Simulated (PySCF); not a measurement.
[Co(NCH)6]2+ holds Co(II), d7, at total charge +2. The structure is a PBE0-D3(BJ)/def2-SVP, IEF-PCM water geometry optimised for multiplicity 4; coordination octahedral, point group C1, metal–donor distances 2.10 Å.

```
19

Co    0.000    0.000    0.000
N     0.002    2.104    0.001
C     0.014    3.252    0.008
H     0.027    4.339    0.015
N     0.000   -2.105    0.003
C     0.000   -3.252    0.007
H     0.000   -4.340    0.013
N     0.002   -0.003    2.103
C     0.012   -0.021    3.251
H     0.022   -0.042    4.338
N     0.003   -0.002   -2.103
C     0.014   -0.001   -3.251
H     0.024    0.000   -4.337
N     2.105    0.001   -0.002
C     3.253    0.008   -0.009
H     4.340    0.016   -0.017
N    -2.105   -0.001   -0.001
C    -3.253   -0.005   -0.005
H    -4.340   -0.007   -0.010
```

Method (PySCF 2.14, density fitting): CASSCF(7,5) with orbitals averaged over all microstates of the shell, strongly contracted NEVPT2 on the averaged canonical orbitals; basis x2c-TZVPall on the metal, x2c-SVPall elsewhere; spin-free X2C; IEF-PCM water; spin-orbit coupling by state interaction with the mean-field operator over all roots.

What is the ground state?

4T1g-like (S = 3/2, orbital degeneracy 3), with 4.9 electrons in the lower (t2g-type) set and 2.1 in the upper (eg-type) set, by NEVPT2.

Where do the spin-allowed transitions within the shell lie?

By NEVPT2, the lowest six: 4T2g-like at 9947 cm⁻¹ (1005 nm); 4T2g-like at 9955 cm⁻¹ (1005 nm); 4T2g-like at 9977 cm⁻¹ (1002 nm); 4A2g-like at 21210 cm⁻¹ (471 nm); 4T1g-like at 23429 cm⁻¹ (427 nm); 4T1g-like at 23463 cm⁻¹ (426 nm). The strongest, at 23463 cm⁻¹, has f = 3.1e-09.

Which is the lowest state of another spin?

2Eg-like at 9029 cm⁻¹ by NEVPT2; CASSCF alone puts it at 13265 cm⁻¹ above the same ground state.

Give the fitted ligand-field and repulsion parameters.

At CASSCF level (the NEVPT2 levels don't fit a ligand-field model well): orbital energies 0, 2, 6, 8695, 8730 cm⁻¹; 10Dq = 8710 cm⁻¹ (difference of the means of the two sets); B = 1197 cm⁻¹; C = 4436 cm⁻¹; B over its free-ion value at the same level 0.957; rms of the fit 147 cm⁻¹; ζ = 516 cm⁻¹ (free ion 526).

What are the magnetic parameters?

Degenerate or low-lying orbital states mix with the ground state, so no spin-only Hamiltonian applies. The lowest spin-orbit level is 2-fold, effective g = 4.37, 4.38, 4.39; the next lies at 347.6 cm⁻¹. μeff is 5.25 μB at 300 K and 3.90 μB at 10 K; the spin-only value is 3.88 μB.

The ground state is orbitally degenerate in this regular structure, which would distort (Jahn–Teller), so its moment is that of the undistorted model. NEVPT2 lifts 4T2g-like from 7765 to 9955 cm⁻¹; on the d shell alone it tends to overshoot states that fill the eg-type orbitals. Gaps between spin states lean to high spin in this active space.

The job took 53 s on one thread of Arm Neoverse V1 (shared host), with 246 basis functions and a peak of 1.2 GiB, launched as `OMP_NUM_THREADS=1 python lf_run.py task.json out`.
